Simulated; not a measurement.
Reactions of C3H3F2I, SMILES `FC(F)C=CI`.

Isolated molecules relaxed with PBE0-D4/def2-TZVP; ΔE leaves out vibrations. CBS: MP2 limit from def2 TZ/QZ plus the TZ coupled-cluster correction, frozen cores. This one scheme is used for every species, atoms too. For atomizations the MP2-based limit and the directly extrapolated one differ by several kJ/mol either way, and by 10 to 25 for some Ge, Se and Sn compounds, so smaller differences from it don't rank the levels. Double bonds are as drawn, so ΔE can hold a change between cis and trans. DFT in def2-TZVPP. Open shells (•) are unrestricted, without spin–orbit coupling. Spin–orbit coupling would lower the free atoms: a little for C, F; strongly for I. def2 core potentials past Kr. Bonds to Br, I are less sure, by a few kJ/mol each and by 10 to 20 or more in all where they break to atoms, as the def2 sets lack core-valence functions. Scalar relativity is left out up to krypton. Each species was taken in one conformer, which may not be the lowest.

```json
{"reaction": "`FC(F)/C=C/I` + H–F → trifluoromethane + `C=CI`", "CCSD(T)/CBS(def2) (kcal/mol)": "1.5"}
{"reaction": "`FC(F)/C=C/I` → `F[C]F` + `C=CI`", "CCSD(T)/CBS(def2) (kcal/mol)": "59.9"}
{"reaction": "`FC(F)/C=C/I` → 3 C• + 2 F• + 3 H• + I•", "CCSD(T)/CBS(def2) (kcal/mol)": "838.3"}
{"reaction": "`FC(F)/C=C/I` + H₂ → `C=CI` + difluoromethane", "CCSD(T)/CBS(def2) (kcal/mol)": "-9.7"}
{"reaction": "`FC(F)/C=C/I` + H–F → `F/C=C/C(F)F` + HI", "CCSD(T)/CBS(def2) (kcal/mol)": "?"}
{"reaction": "`FC(F)/C=C/I` → `F/C=C\\I` + `[CH]F`", "CCSD(T)/CBS(def2) (kcal/mol)": "97.6"}
{"reaction": "`FC(F)/C=C/I` + `OC(F)(F)F` → `FC(F)OC(F)(F)F` + `C=CI`", "CCSD(T)/CBS(def2) (kcal/mol)": "?"}
{"reaction": "`FC(F)/C=C/I` + H₂ → `C=CC(F)F` + HI", "CCSD(T)/CBS(def2) (kcal/mol)": "?"}
{"reaction": "`FC(F)/C=C/I` + HBr → `Br/C=C/I` + difluoromethane", "CCSD(T)/CBS(def2) (kcal/mol)": "7.8"}
```

Question: Fill in the missing values. (Estimate.)

Answer: Computed: `FC(F)/C=C/I` + H–F → `F/C=C/C(F)F` + HI: +9.4 kcal/mol; `FC(F)/C=C/I` + `OC(F)(F)F` → `FC(F)OC(F)(F)F` + `C=CI`: +6.2 kcal/mol; `FC(F)/C=C/I` + H₂ → `C=CC(F)F` + HI: -15.4 kcal/mol.

Largest T1 diagnostic: 0.018, for `[CH]F`.

Wall-clock times of runs on species here (2 to 9 atoms): PBE0-D4/def2-TZVPP single point (16 runs), 0.05 to 3.9 s each; PBE0-D4/def2-TZVP relaxation (16 runs), 0.15 to 65 s each; PBE0-D4/def2-TZVP vibrational analysis (15 runs), 0.15 s to 3.5 min each; CCSD(T)/def2-TZVPP single point (16 runs), 0.1 s to 11 min each. They ran on 2 to 4 threads of various AMD EPYC, Arm Neoverse and Intel Xeon processors (where recorded). Some hosts were shared, so the times are rough. The program was a development build.
